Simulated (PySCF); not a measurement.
**Molecular orbitals of BeAt⁻**

PBE0 at R = 2.682 Å; basis Be def2-SVPD, At def2-SVPD with ECP60; scalar-relativistic core potentials; PySCF 2.14. State: ¹Σ⁺ (singlet), closed shell. Only the outer orbitals are listed, counted within each symmetry, core potentials removing the inner ones.

| orbital | occ. | ε (eV) | on Be (%) | main shells (%) |
| --- | --- | --- | --- | --- |
| 5σ | 2 | -15.55 | 0 | 100 At s |
| 6σ | 2 | -3.88 | 26 | 73 At p, 22 Be s |
| 3π | 2 | -2.44 | 2 | 98 At p |
| 3π | 2 | -2.44 | 2 | 98 At p |
| 7σ | 2 | -0.25 | 83 | 71 Be s, 14 At p, 12 Be p |
| 4π | 0 | 3.21 | 103 | 103 Be p |
| 4π | 0 | 3.21 | 103 | 103 Be p |
| 8σ | 0 | 3.33 | 64 | 82 At p, 70 Be p |

Question: Which are the highest filled and the lowest empty level, where do they sit, and how wide is the gap?

Answer: Highest filled 7σ at -0.25 eV (in %: 71 Be s, 14 At p, 12 Be p); lowest empty 4π at 3.21 eV (in %: 103 Be p); the gap at PBE0 is 3.46 eV. An empty level above zero is unbound, and its energy depends on the basis.

The bond order (Mayer) is 0.57 and the ⟨S²⟩ is 0.000. The charge on Be (Mulliken, basis-dependent) is -0.24 and the charge on Be (Löwdin, basis-dependent) is -0.25. The dipole moment (positive dipole points towards At; it is taken about the centre of mass and depends on that origin) is 7.17 D. The polarisability along the bond is 216.5 bohr³. The polarisability across the bond is 111.0 bohr³.

Shares are Mulliken populations and can fall outside 0 to 100 %.

Spin–orbit coupling is left out.
